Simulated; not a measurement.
Reactions of CH8FNSi2, SMILES `N[SiH](F)C[SiH3]`.

Isolated molecules relaxed with PBE0-D4/def2-TZVP; ΔE leaves out vibrations. CCSD(T)/CBS is the MP2 limit (def2-TZVPP, def2-QZVPP) plus CCSD(T) − MP2 in def2-TZVPP, frozen cores. This one scheme is used for every species. Functionals use def2-TZVPP. B3LYP here is the variant with VWN-RPA as its local correlation; programs differ in this. For Br, Ga outer-core shells are correlated without core-valence functions, which leaves a few kJ/mol of doubt a bond. Scalar relativity is left out up to krypton. One conformer a species, not always the lowest.

```tsv
reaction	PBE0-D4 (kJ/mol)	CCSD/CBS(def2) (kJ/mol)	B3LYP-D4 (kJ/mol)	PBE-D4 (kJ/mol)	CCSD(T)/CBS(def2) (kJ/mol)
`N[SiH](F)C[SiH3]` + `[Cl][GaH2]` → `[SiH3][CH2][GaH][Cl]` + `N[SiH2]F`	10	2	8	9	1
`N[SiH](F)C[SiH3]` + `FCO[SiH2]Br` → `N[SiH](F)OCF` + `[SiH3]C[SiH2]Br`	-12	-14	-11	-10	-13
`N[SiH](F)C[SiH3]` + `O[SiH](Cl)Cl` → `F[SiH](Cl)C[SiH3]` + `N[SiH](O)Cl`	-1	-3	-1	0	-3
`N[SiH](F)C[SiH3]` + `N[SiH](F)CO` → `O[SiH](F)C[SiH3]` + `NC[SiH](N)F`	-60	-64	-60	-58	-63
`N[SiH](F)C[SiH3]` + `BCS` → `BCSC[SiH3]` + `N[SiH2]F`	61	61	59	58	59
`N[SiH](F)C[SiH3]` + `[NH2][Al]([Cl])[Br]` → `N[SiH](F)Br` + `[NH2][Al]([Cl])[CH2][SiH3]`	56	59	57	52	58
```

Largest T1 diagnostic: 0.012, for `[Cl][GaH2]`.

Wall-clock times of runs on species here (4 to 14 atoms): PBE-D4/def2-TZVPP single point (18 runs), 0.5 to 4.3 s each on 2 to 4 threads; CCSD(T)/def2-TZVPP single point (18 runs), 1.4 s to 11 min each on 2 to 4 threads, plus one NVIDIA H100 GPU for 2 of the runs. They ran on various AMD EPYC, Arm Neoverse and Intel Xeon processors (where recorded). Some hosts and some GPUs were shared with other jobs. The program was a development build.
